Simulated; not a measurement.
C2H8OSi2 can be A, `C=CO[SiH2][SiH3]`, or B, `O[Si]1([SiH3])CC1`.

Program: an electronic-structure code. Geometries: PBE0-D4/def2-TZVP. ΔE: electronic, gas phase. CBS: MP2 limit from def2 TZ/QZ plus the TZ coupled-cluster correction, frozen cores. Functionals use def2-TZVPP. Each species was taken in one conformer, which may not be the lowest.

A:

```xyz
13

C    -1.4532    2.1234    0.9609
C    -0.9225    0.9122    1.0186
O    -1.1630   -0.0397    0.0852
Si   -0.2219   -1.3884   -0.1484
Si    1.7581   -0.8673   -1.2926
H    -1.2468    2.8349    1.7479
H    -2.0994    2.4176    0.1435
H    -0.2745    0.6105    1.8417
H    -1.0658   -2.3307   -0.9220
H     0.1078   -1.9874    1.1777
H     2.5558   -2.1101   -1.4822
H     2.5665    0.1028   -0.5058
H     1.4590   -0.2778   -2.6245
```

B:

```xyz
13

O    -0.356   -2.041    0.621
Si   -0.095   -0.482    0.153
Si   -1.819    0.877    0.889
C     1.608    0.186   -0.062
C     0.831   -0.082   -1.388
H     0.294   -2.700    0.371
H    -1.514    2.259    0.429
H    -1.919    0.872    2.372
H    -3.125    0.454    0.319
H     2.462   -0.463    0.115
H     1.835    1.223    0.165
H     1.223   -0.890   -2.001
H     0.576    0.789   -1.983
```

Problem. Which isomer does CCSD(T)/CBS put lower? Give the gap. (An estimate is asked.)

Solution. The calculation gave: B, by 9.5 kcal/mol.

Problem. Give E(B) − E(A) in kcal/mol with CCSD(T)/def2-TZVPP, B2PLYP, ωB97M-V, PBE0-D4, r2SCAN-D4, PBE-D4, HF/def2-TZVPP. (An estimate is asked.)

Solution. The program gave: CCSD(T)/def2-TZVPP -8.6, B2PLYP -7.2, ωB97M-V -10.2, PBE0-D4 -12.0, r2SCAN-D4 -10.7, PBE-D4 -10.8, HF/def2-TZVPP 0.3. The order is the other way round with HF/def2-TZVPP.

Largest T1 diagnostic: 0.013.

From PBE to PBE0 (25 % exact exchange), in def2-TZVPP and without D4, E(B) − E(A) moves by −1.3 kcal/mol. In def2-TZVPP, CCSD(T) changes the Hartree–Fock value by −8.9 kcal/mol (the triples alone add −0.5 kcal/mol) and MP2 changes it by −12.8 kcal/mol.

Wall-clock times of runs on species here (13 atoms): PBE-D4/def2-TZVPP single point (2 runs), 2.8 to 3.3 s each; PBE0-D4/def2-TZVPP single point (2 runs), 3.1 to 3.9 s each; B97M-V/def2-TZVPP single point, 13 s; wB97M-V/def2-TZVPP single point (2 runs), 12 to 15 s each; CCSD(T)/def2-TZVPP single point (2 runs), 3.1 to 4 min each; PBE0-D4/def2-TZVP vibrational analysis, 3.8 min. They ran on 4 threads of Arm Neoverse V1 or Arm Neoverse V2. The hosts were shared, so the times are rough. The program was a development build.
